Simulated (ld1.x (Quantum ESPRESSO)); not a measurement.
# Cutoff test, Cr (Z = 24), RRKJ

```json
{"Element": "Cr (Z = 24)", "Generator": "ld1.x (Quantum ESPRESSO) 7.5", "Type": "norm-conserving RRKJ (Kleinman–Bylander form)", "Functional": "PBE", "Relativity": "scalar-relativistic", "Frozen core": "[Ne]", "Valence charge": "14", "Reference configuration": "3s2 3p6 3d5 4s1 4p0", "Partial waves": "3s (bound): rc 0.80 bohr; 3p (bound): rc 0.85 bohr; 3d (bound): rc 1.95 bohr", "Local potential": "the d channel", "Core correction": "a·sin(br)/r model core inside 0.80 bohr", "rho0": "0.01"}
```

Occupied shells without a wave of their own: 4s. They enter only through the test configuration that unscreens the potential, and ld1.x also counts them in the model core charge.

The pseudo-atom Hamiltonian at the reference potential is diagonalised in spherical Bessel functions j_l(qr) that vanish at 20 bohr, with q² up to the cutoff. All-electron valence levels (Ry): 3s -5.4382, 4s -0.2945, 3p -3.3400, 4p -0.0727, 3d -0.2141.

How do the lowest levels (Ry) of each channel move with the cutoff, and are there ghosts?

| cutoff (Ry) | s #1 | s #2 | s #3 | p #1 | p #2 | d #1 | d #2 | f #1 | f #2 | Σ f·Δε (mRy) |
| --- | --- | --- | --- | --- | --- | --- | --- | --- | --- | --- |
| 8 | -4.5316 | -0.2271 | 0.0138 | -1.3631 | -0.0233 | 0.0496 | 0.1313 | 0.1056 | 0.2273 | 15040.2 |
| 15 | -4.6709 | -0.2453 | 0.0110 | -2.5527 | -0.0478 | 0.0489 | 0.1285 | 0.1056 | 0.2273 | 7602.7 |
| 25 | -4.7364 | -0.2481 | 0.0105 | -3.1148 | -0.0580 | 0.0441 | 0.1085 | 0.1056 | 0.2273 | 4071.6 |
| 35 | -4.9513 | -0.2492 | 0.0104 | -3.2433 | -0.0618 | -0.0677 | 0.0581 | 0.1056 | 0.2273 | 2311.3 |
| 50 | -5.2508 | -0.2591 | 0.0091 | -3.2592 | -0.0631 | -0.2016 | 0.0547 | 0.1056 | 0.2273 | 937.4 |
| 70 | -5.3947 | -0.2695 | 0.0076 | -3.2690 | -0.0632 | -0.2138 | 0.0545 | 0.1056 | 0.2273 | 519.0 |
| 100 | -5.4307 | -0.2727 | 0.0072 | -3.3079 | -0.0639 | -0.2140 | 0.0545 | 0.1056 | 0.2273 | 209.9 |
| 140 | -5.4321 | -0.2729 | 0.0072 | -3.3330 | -0.0643 | -0.2141 | 0.0545 | 0.1056 | 0.2273 | 55.7 |
| 180 | -5.4348 | -0.2731 | 0.0071 | -3.3393 | -0.0644 | -0.2141 | 0.0545 | 0.1056 | 0.2273 | 12.1 |
| 260 | -5.4380 | -0.2733 | 0.0071 | -3.3400 | -0.0644 | -0.2141 | 0.0545 | 0.1056 | 0.2273 | 1.5 |
| 400 | -5.4384 | -0.2733 | 0.0071 | -3.3401 | -0.0644 | -0.2141 | 0.0545 | 0.1056 | 0.2273 | 0.0 |

Result: no extra level below or beside the all-electron valence levels (s, p, d, f tested); 10 mRy is reached at 200 Ry and 1 mRy at 300 Ry.

The potential misses its own reference levels by up to 0.3 eV. ld1.x takes every shell without a wave as core, so the model core holds the 4s electrons as well and exchange and correlation see them twice. This cancels in the reference configuration, but the file is broken for other ones, and its errors say nothing about a proper core correction. 1 of 7 tests not solved or not reliable.

Timing: the calculation behind this took 2.4 s on one thread (processor not recorded).
